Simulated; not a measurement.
`[CH3][Al]([I])[CH2]O` + `N[AsH2]` → `OCN[AsH2]` + `[CH3][AlH][I]`  (substitution at a C–Al bond)

Calculated with an electronic-structure code (gas phase, PBE0-D4/def2-TZVP geometries, no zero-point term in ΔE). CBS: MP2 limit from def2 TZ/QZ plus the TZ coupled-cluster correction, frozen cores. Functionals use def2-TZVPP. B3LYP here is the variant with VWN-RPA as its local correlation; programs differ in this. def2 core potentials past Kr. For As, I outer-core shells are correlated without core-valence functions, which leaves a few kJ/mol of doubt a bond. Scalar relativity is left out up to krypton. One conformer a species, not always the lowest.

```csv
level,ΔE (eV)
PBE0-D4,0.14
B3LYP-D4,0.15
ωB97X-V,0.10
PBE,0.17
r2SCAN,0.14
HF/def2-TZVPP,0.02
MP2/def2-TZVPP,0.11
SCS-MP2/def2-QZVPP,0.11
```

Q: What does CCSD(T)/CBS give? (An estimate is asked.)

A: Computed: +0.13 eV. The listed levels differ from it by 0.01, 0.02, -0.03, 0.04, 0.01, -0.11, -0.02, -0.02 eV.

Largest T1 diagnostic among the species: 0.011.

In def2-TZVPP, CCSD(T) changes the Hartree–Fock value by +0.08 eV (the triples alone add +0.00 eV) and MP2 changes it by +0.09 eV. From PBE to PBE0 (25 % exact exchange), in def2-TZVPP and without D4, ΔE moves by −0.03 eV.

CCSD(T)/CBS has its own doubt, a few kJ/mol and more with outer-core shells, so smaller differences from it don't rank the levels.

Wall times of runs on species here (6 to 11 atoms): PBE0-D4/def2-TZVPP single point (4 runs), 1.3 to 3.6 s each; CCSD(T)/def2-TZVPP single point (4 runs), 14 s to 3.5 min each. They ran on 2 to 4 threads of various AMD EPYC and Intel Xeon processors (where recorded). Some hosts were shared with other jobs. The program was a development build.
